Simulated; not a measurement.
`[OH][AlH][O]B(F)Cl` and `CCOB(F)Cl` differ in one atom or group.

PBE0-D4/def2-TZVP geometries, multiplicity 1. Each molecule was computed in one conformer, which needn't be the lowest.

```
                                                                                  property  `[OH][AlH][O]B(F)Cl`
                                          size of the dipole moment (B3LYP/def2-TZVPP) / D                  1.51
                                                         LUMO energy (PBE/def2-TZVPP) / eV                 -1.43
                                                        HOMO energy (PBE0/def2-TZVPP) / eV                 -9.16
ideal-gas entropy at 298 K and 1 bar (rigid rotor, harmonic PBE0-D4/def2-TZVP) / J/(mol·K)                   393
                                                     LUMO energy (ωB97M-V/def2-TZVPP) / eV                  0.92
                                                       LUMO energy (B3LYP/def2-TZVPP) / eV                 -0.89
```

(1) Give the same properties after the change, and the shifts. (Estimate.)

Answers

(1) Computed: 
```
                                                                                  property  `CCOB(F)Cl`  shift
                                          size of the dipole moment (B3LYP/def2-TZVPP) / D         2.58   1.07
                                                         LUMO energy (PBE/def2-TZVPP) / eV        -0.45   0.98
                                                        HOMO energy (PBE0/def2-TZVPP) / eV        -9.20  -0.04
ideal-gas entropy at 298 K and 1 bar (rigid rotor, harmonic PBE0-D4/def2-TZVP) / J/(mol·K)          351    -42
                                                     LUMO energy (ωB97M-V/def2-TZVPP) / eV         2.25   1.33
                                                       LUMO energy (B3LYP/def2-TZVPP) / eV         0.33   1.22
```

The zero-point energy changes by 121.1 kJ/mol with +9 modes. Dipoles are sizes alone; their direction can turn. Modes under 60 cm⁻¹, often nearly free rotors, make the harmonic entropy too high.

Positive LUMOs are unbound, so they and the gaps depend on the basis.

B3LYP here is the variant with VWN-RPA as its local correlation; programs differ in this.

Wall-clock times of runs on species here (8 to 11 atoms): PBE0-D4/def2-TZVPP single point (2 runs), 2.2 to 2.8 s each; B97M-V/def2-TZVPP single point (2 runs), 5.5 to 7 s each; wB97M-V/def2-TZVPP single point (2 runs), 8 to 9 s each; PBE0-D4/def2-TZVP relaxation (2 runs), 32 to 47 s each; PBE0-D4/def2-TZVP vibrational analysis (2 runs), 92 s to 2.6 min each. They ran on 4 threads of AMD EPYC 7B13 or Arm Neoverse V2. The hosts were shared, so the times are rough. The program was a development build.
